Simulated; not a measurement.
C₆H₂₉O₂₀Sn₁₂³⁺ (relaxed from a model of [(RSn)12O14(OH)6]2+, R = Me/H, whose bonding it doesn't keep). Charge 3, multiplicity 1. Geometry PBE-D4/def2-SVP, basis def2-TZVP.

```xyz
67

Sn    1.914    2.347   -1.731
Sn    2.323    2.492    1.638
Sn   -0.799    2.872    0.353
Sn    2.073   -0.787    2.160
Sn   -2.507   -0.018    0.769
Sn    1.978   -0.902   -2.663
Sn   -1.189    0.066   -2.302
Sn    4.149   -0.598   -0.219
Sn   -0.599    0.376    3.442
Sn   -0.373   -2.882    2.447
Sn   -1.007   -3.093   -1.255
Sn    2.381   -3.453    0.334
O     1.021    1.765    0.125
O     0.723    0.800   -2.655
O     3.190    0.534   -1.693
O     3.355    0.599    1.278
O     1.298    1.009    2.852
O    -1.782    1.299   -0.743
O    -1.498    1.473    1.895
O     3.560   -2.013    1.408
O     0.748   -1.454    3.586
O    -1.983   -1.306   -0.831
O    -1.590   -1.130    2.312
O     0.055   -1.723   -2.428
O     2.966   -2.057   -1.208
O     0.846   -1.979    0.857
O     3.114    3.290   -0.174
O     0.122    3.547   -1.503
O     0.596    3.730    1.807
O    -1.463   -3.669    0.744
O     1.349   -4.165    2.093
O     0.807   -4.182   -0.958
C     2.792    3.292   -3.444
C    -2.355    4.342    0.505
C    -4.632   -0.013    0.994
C    -2.453    0.227   -4.017
C    -1.241    0.831    5.426
C    -2.201   -4.357   -2.504
H     3.923    3.829   -0.279
H    -0.086    4.367   -1.991
H     0.562    4.624    2.200
H    -1.719   -4.610    0.836
H     1.594   -4.961    2.609
H     1.091   -4.756   -1.699
H     2.831    4.383   -3.271
H     3.810    2.882   -3.577
H     2.163    3.059   -4.322
H     3.375    3.174    2.803
H    -3.109    4.122   -0.272
H    -2.801    4.266    1.514
H    -1.922    5.347    0.348
H    -5.082   -0.372    0.050
H    -4.888   -0.688    1.831
H    -4.953    1.022    1.214
H     2.546   -1.334   -4.216
H    -1.980   -0.324   -4.851
H    -3.439   -0.204   -3.766
H    -2.552    1.300   -4.268
H     5.844   -0.658   -0.379
H    -2.333    0.670    5.480
H    -0.697    0.149    6.106
H    -0.983    1.887    5.629
H    -1.156   -3.844    3.631
H    -1.899   -4.190   -3.556
H    -2.034   -5.413   -2.219
H    -3.263   -4.081   -2.358
H     3.468   -4.755    0.079
```

| run | HOMO (eV) | LUMO (eV) |
| --- | --- | --- |
| A | -15.13 | -10.71 |
| B | -15.35 | -10.45 |
| C | -14.41 | -11.10 |
| D | -14.15 | -11.22 |

In the def2 sets Sn takes a core potential; there is no spin–orbit coupling. B3LYP takes the VWN-RPA correlation. Single mean-field runs in def2-TZVP are fitted with def2-universal-jkfit.

Problem. The runs used B3LYP, PBE, PBE0, r2SCAN. Estimate which is which.

Solution. A B3LYP (20 % exact exchange); B PBE0 (25 % exact exchange); C r2SCAN (0 % exact exchange); D PBE (0 % exact exchange). Exact exchange lowers occupied and raises empty levels; among semilocal functionals meta-GGAs tend to open the gap a little, and such runs are hard to tell apart. The gap grows from 2.93 eV (PBE) to 4.90 eV (PBE0).

Timing: 4 timed runs behind this (inputs of 67 atoms) took 11 to 20 s of wall time each, on one NVIDIA H100 GPU, with 11 threads of AMD EPYC 7R13. For example: PBE-D4/def2-TZVP single point, 11 s. Launch command: `dft run in.yaml --threads 11 --pin off --events-out ev --progress --plain --max-ram 174080MiB --backend cuda --devices 0, --max-vram 75GiB`. The hosts were shared, so the times are rough. The program was a development build.
